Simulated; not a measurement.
Species: Pa25+. Configuration: [Kr] 4d10 4f14 5s2 5p4.

Method: Dirac Kohn-Sham, exchange-only PBE, spin-unpolarised, spherical densities, finite nucleus; open shells fill j = l - 1/2 first; Fermi nuclear charge, rms radius 5.6995 fm; computed with a radial shooting solver on a logarithmic mesh with Libxc functionals.

Energy parts (eV):
total: -735664.70
kinetic: 896093.83
electron-nucleus: -1851928.11
Hartree: 232150.31
exchange: -11980.73

Orbitals (lengths in bohr, moments of r in powers of bohr):
[
 {"orbital": "1s1/2", "occ.": "2", "eigenvalue (eV)": "-113269.7", "<1/r>": "120.1"},
 {"orbital": "2s1/2", "occ.": "2", "eigenvalue (eV)": "-21583.57", "<1/r>": "30.31"},
 {"orbital": "2p1/2", "occ.": "2", "eigenvalue (eV)": "-20849.17", "<1/r>": "30.29"},
 {"orbital": "2p3/2", "occ.": "4", "eigenvalue (eV)": "-17222.51", "<1/r>": "22.51"},
 {"orbital": "3s1/2", "occ.": "2", "eigenvalue (eV)": "-5886.645", "<1/r>": "11.05"},
 {"orbital": "3p1/2", "occ.": "2", "eigenvalue (eV)": "-5548.870", "<1/r>": "10.97"},
 {"orbital": "3p3/2", "occ.": "4", "eigenvalue (eV)": "-4713.960", "<1/r>": "8.914"},
 {"orbital": "3d3/2", "occ.": "4", "eigenvalue (eV)": "-4170.540", "<1/r>": "8.819"},
 {"orbital": "3d5/2", "occ.": "6", "eigenvalue (eV)": "-3999.784", "<1/r>": "8.399"},
 {"orbital": "4s1/2", "occ.": "2", "eigenvalue (eV)": "-1933.365", "<1/r>": "4.760"},
 {"orbital": "4p1/2", "occ.": "2", "eigenvalue (eV)": "-1780.519", "<1/r>": "4.655"},
 {"orbital": "4p3/2", "occ.": "4", "eigenvalue (eV)": "-1561.186", "<1/r>": "3.952"},
 {"orbital": "4d3/2", "occ.": "4", "eigenvalue (eV)": "-1315.077", "<1/r>": "3.779"},
 {"orbital": "4d5/2", "occ.": "6", "eigenvalue (eV)": "-1274.133", "<1/r>": "3.634"},
 {"orbital": "4f5/2", "occ.": "6", "eigenvalue (eV)": "-950.9437", "<1/r>": "3.382"},
 {"orbital": "4f7/2", "occ.": "8", "eigenvalue (eV)": "-940.1254", "<1/r>": "3.329"},
 {"orbital": "5s1/2", "occ.": "2", "eigenvalue (eV)": "-847.9737", "<1/r>": "2.256"},
 {"orbital": "5p1/2", "occ.": "2", "eigenvalue (eV)": "-784.7266", "<1/r>": "2.172"},
 {"orbital": "5p3/2", "occ.": "2", "eigenvalue (eV)": "-721.3138", "<1/r>": "1.936"}
]

The highest occupied level is 5p3/2 at -721.31 eV. For comparison, the ionisation energy in NIST's Atomic Spectra Database is 760 eV (theoretical). In exact Kohn-Sham theory the highest level is minus the ionisation energy, but local and semilocal functionals leave it too shallow, through self-interaction and a potential that decays too fast; potentials with the right tail come closer. The density falls to 0.001 e/bohr^3 at r = 1.53 bohr. The electron density at the nucleus is 5.724e+06 e/bohr^3.

Beside tabulated values, note that spin-unpolarised runs miss the spin-polarisation part of the exchange energy of open shells.

The run behind this needed 0.14 s of wall time on one thread (processor not recorded).
